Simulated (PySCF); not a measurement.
Lowest empty level (eV) of eight silicon and germanium compounds: PBE beside ωB97X, computed with PySCF for isolated molecules in the bases named; differences from unrounded values. The eight are the first of their class met in an unordered collection, after screening for sound electronic states; none was chosen by its value. Each molecule has one DFT geometry for both levels.

| molecule | basis | ωB97X | PBE | difference |
|---|---|---|---|---|
| SiH₂Br₂, SMILES Br[SiH2]Br | def2-TZVPD | 1.06 | -1.75 | -2.81 |
| Se(OH)(OSiH3) (H4O2SeSi), SMILES O[Se]O[SiH3] | def2-TZVP | 0.81 | … | … |
| Si(Cl)2(SiH3)2 (Cl₂H₆Si₃), SMILES [SiH3][Si]([SiH3])(Cl)Cl | def2-TZVP | 0.97 | -1.85 | -2.82 |
| C₂H₇NSi₂, SMILES C[Si@@H]1N=C[SiH2]1 | def2-TZVP | 1.21 | -2.18 | -3.39 |
| C₂H₁₀FNSi₂, SMILES CC[SiH2][Si@@H](N)F | def2-TZVP | 2.01 | … | … |
| H7NO2Si2, SMILES N[Si@H](O)O[SiH3] | def2-TZVP | 2.39 | … | … |
| C3H8O2Si, SMILES OC[SiH]1COC1 | def2-TZVP | 2.13 | -0.78 | -2.91 |
| ClH₅SSi₂, SMILES [SiH2](Cl)S[SiH3] | def2-TZVP | 1.73 | -1.21 | -2.94 |

**Question.** Fill in the missing entries. (An estimate is asked for; the answer gives what the named calculation found.)

**Answer.** 
- C₂H₁₀FNSi₂, SMILES CC[SiH2][Si@@H](N)F, PBE: -0.80
- C₂H₁₀FNSi₂, SMILES CC[SiH2][Si@@H](N)F, difference: -2.81
- Se(OH)(OSiH3) (H4O2SeSi), SMILES O[Se]O[SiH3], PBE: -2.31
- Se(OH)(OSiH3) (H4O2SeSi), SMILES O[Se]O[SiH3], difference: -3.12
- H7NO2Si2, SMILES N[Si@H](O)O[SiH3], PBE: -0.48
- H7NO2Si2, SMILES N[Si@H](O)O[SiH3], difference: -2.87

PBE lies below ωB97X in 8 and above it in 0 of the eight; the mean signed difference is -2.96 and the largest -3.39 eV.
